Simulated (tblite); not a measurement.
Compound: C10H10N2.
Structure used (GFN2-xTB), in Å, numbered top down from 1:
```
atom  x, y, z in Å
C1    -1.6836   -1.4230    0.8020
N2    -1.6445   -0.1873    0.0703
C3    -2.7479    0.4382   -0.4097
C4    -2.3626    1.5308   -1.1418
C5    -0.9621    1.5575   -1.1238
C6    -0.5327    0.4867   -0.3613
C7     0.8367    0.1342   -0.0343
C8     1.2272   -0.3354    1.2227
C9     2.5620   -0.6248    1.4452
N10    3.5091   -0.4844    0.5333
C11    3.1478   -0.0226   -0.6538
C12    1.8462    0.3007   -0.9877
H13   -1.8060   -1.2470    1.8751
H14   -0.7640   -1.9840    0.6392
H15   -2.5268   -2.0223    0.4556
H16   -3.7292    0.0581   -0.2024
H17   -3.0104    2.2278   -1.6348
H18   -0.3316    2.2934   -1.5825
H19    0.5143   -0.4427    2.0248
H20    2.8940   -0.9868    2.4102
H21    3.9490    0.0867   -1.3734
H22    1.6047    0.6656   -1.9736
```

Calculated harmonic vibrations of the isolated species, GFN2-xTB (tblite), most abundant isotopes, no scaling. Errors from tens to a few hundred cm⁻¹ against measured bands are possible. One conformer, not necessarily the lowest.

Harmonic wavenumbers (cm⁻¹): 62.4, 90.1, 122.9, 172.8, 212.1, 260.9, 306.8, 342.7, 350.2, 434.1, 521.4, 571.1, 616.2, 636.5, 653.7, 701.7, 729.7, 765.6, 798.5, 812.6, 838.1, 859.0, 885.0, 914.9, 924.3, 982.5, 1018.1, 1063.7, 1090.3, 1096.2, 1103.6, 1105.0, 1123.3, 1185.3, 1210.3, 1250.2, 1264.9, 1287.0, 1352.7, 1373.4, 1408.4, 1413.3, 1435.7, 1462.0, 1471.1, 1483.1, 1491.8, 1540.4, 1560.1, 1581.1, 2951.7, 3004.8, 3021.8, 3050.6, 3054.5, 3098.1, 3098.6, 3155.5, 3164.5, 3176.4.

A = 2298, B = 642.1, C = 528.4 MHz; mass 158.084 u (most abundant isotopes); point group C1, symmetry number 1.

**Question.** Zero-point energy?

**Answer.** Half the sum of the wavenumbers: 38357 cm⁻¹ = 458.85 kJ/mol.

**Question.** What is S at 200 K and 1 bar for an ideal gas of classical rigid rotors and harmonic oscillators?

**Answer.** Translation 163.70, rotation 122.22, vibration 68.66: S = 354.6 J/(mol K).

**Question.** And Cp and H(200 K) − H(0)?

**Answer.** Cp = 119.04 J/(mol K), of which vibrations give 85.78 (their classical limit is 60 R = 498.9); H(200 K) − H(0) = 14.59 kJ/mol without the zero-point energy, 7.94 from vibrations.

**Question.** How do the functions run with temperature in this model?

**Answer.** 
```csv
T (K),S (J/(mol K)),Cp (J/(mol K)),H − H(0) (kJ/mol),G − H(0) (kJ/mol),ln q(vib)
150,324.0,95.0,9.25,-39.35,2.32
250,384.0,145.7,21.20,-74.79,4.70
298.15,411.9,172.6,28.86,-93.95,5.91
400,470.5,227.7,49.30,-138.90,8.60
600,579.9,311.7,103.81,-244.10,14.15
900,722.1,387.7,209.83,-440.06,22.40
```

q(vib) and H(0) count from the zero-point level.

**Question.** Blend soft modes into free rotors: weight 1/[1 + (100 cm⁻¹/ν̃)⁴] for the oscillator and the rest for a rotor with moment μB/(μ + B), μ = h/(8π²ν), B = 10⁻⁴⁴ kg m². What vibrational entropy results?

**Answer.** 65.66 J/(mol K) in place of 68.66, which changes −T·S at 200 K by +0.60 kJ/mol.

Hindered rotation and anharmonicity are outside this model. Other conformers, if any are populated, would add a mixing term that is left out. The structure is chiral; the term R ln 2 for an equal mix with its mirror image is left out.

Run time: the GFN2-xTB harmonic vibrations run behind this (22 atoms in its input) took 0.88 s of wall time on one thread of Arm Neoverse V2, with a peak memory of 0.18 GiB. The host was shared with other jobs.
